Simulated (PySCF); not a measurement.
Stepwise substitution at one centre (In CH3-SH). All species are isolated molecules in the gas phase. One relaxed conformer stands for each flexible species; it need not be the lowest. Strings in code marks are SMILES.

Level of theory: B3LYP-D3(BJ)/def2-TZVP // PBE0-D4/def2-TZVP run with PySCF. B3LYP has the VWN-RPA correlation part, as in Gaussian. Delta-SCF ions had no search for a lower state. Excitations are Tamm–Dancoff values on a coarser integration grid. The basis has no diffuse functions, so Rydberg states are missing or too high.

```csv
species,vertical ionisation energy (Delta-SCF) (eV),S1 excitation (TDA) (eV),HOMO–LUMO gap (eV),LUMO (eV),S1 oscillator strength
0 of 3 CH3 replaced by SH (`[CH3][In]([CH3])[CH3]`),…,4.56,5.63,-1.15,0.000
1 of 3 CH3 replaced by SH (`[CH3][In]([CH3])[SH]` (C–In–S–H torsion 0°)),…,4.97,5.58,-1.21,0.028
2 of 3 CH3 replaced by SH,9.01,…,5.70,-1.27,0.000
```

Q: What belongs in the gaps?

A: 
- 0 of 3 CH3 replaced by SH (`[CH3][In]([CH3])[CH3]`), vertical ionisation energy (Delta-SCF) (eV): 8.86
- 1 of 3 CH3 replaced by SH (`[CH3][In]([CH3])[SH]` (C–In–S–H torsion 0°)), vertical ionisation energy (Delta-SCF) (eV): 9.07
- 2 of 3 CH3 replaced by SH, S1 excitation (TDA) (eV): 4.71
